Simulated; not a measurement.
The numbers below are computed, except where a source is named.
The hafnium ion Hf5+, 67 electrons, occupied as [Xe] 4f(5/2: 6, 7/2: 6) 5d(3/2: 1, 5/2: 0) (not the ground configuration).

Code: a radial shooting solver on a logarithmic mesh with Libxc functionals. Model: Dirac Kohn-Sham, BLYP, spin-unpolarised, spherical densities, finite nucleus; Fermi nuclear charge, rms radius 5.347 fm.

Energy parts (eV):
| part | energy |
|---|---|
| total | -410622.83 |
| kinetic | 459212.27 |
| electron-nucleus | -1017481.86 |
| Hartree | 156022.72 |
| exchange-correlation | -8375.97 |

Orbitals (lengths in bohr, moments of r in powers of bohr):
| orbital | occ. | eigenvalue (eV) | <r> |
|---|---|---|---|
| 1s1/2 | 2 | -65260.46 | 0.01899 |
| 2s1/2 | 2 | -11218.28 | 0.07978 |
| 2p1/2 | 2 | -10720.04 | 0.06612 |
| 2p3/2 | 4 | -9528.049 | 0.07385 |
| 3s1/2 | 2 | -2617.153 | 0.2082 |
| 3p1/2 | 2 | -2395.748 | 0.1981 |
| 3p3/2 | 4 | -2140.383 | 0.2125 |
| 3d3/2 | 4 | -1764.612 | 0.1864 |
| 3d5/2 | 6 | -1708.933 | 0.1908 |
| 4s1/2 | 2 | -588.3802 | 0.4669 |
| 4p1/2 | 2 | -497.4927 | 0.4728 |
| 4p3/2 | 4 | -438.4545 | 0.5051 |
| 4d3/2 | 4 | -288.6984 | 0.5239 |
| 4d5/2 | 6 | -277.7913 | 0.5350 |
| 4f5/2 | 6 | -91.7887 | 0.6202 |
| 4f7/2 | 6 | -89.8645 | 0.6286 |
| 5s1/2 | 2 | -131.7625 | 1.088 |
| 5p1/2 | 2 | -104.1668 | 1.183 |
| 5p3/2 | 4 | -94.7882 | 1.267 |
| 5d3/2 | 1 | -56.8330 | 1.609 |
| 5d5/2 | 0 | -55.7266 | 1.640 |

The highest occupied level is 5d3/2 at -56.833 eV. The density falls to 0.001 e/bohr^3 at r = 2.93 bohr. Summed over all electrons, <r^2> = 28.07 bohr^2, which gives a Langevin (diamagnetic) susceptibility term of -22.2 x 10^-6 cm^3/mol. The electron density at the nucleus is 1.209e+06 e/bohr^3.

The run behind this needed 0.17 s on one thread (processor not recorded).
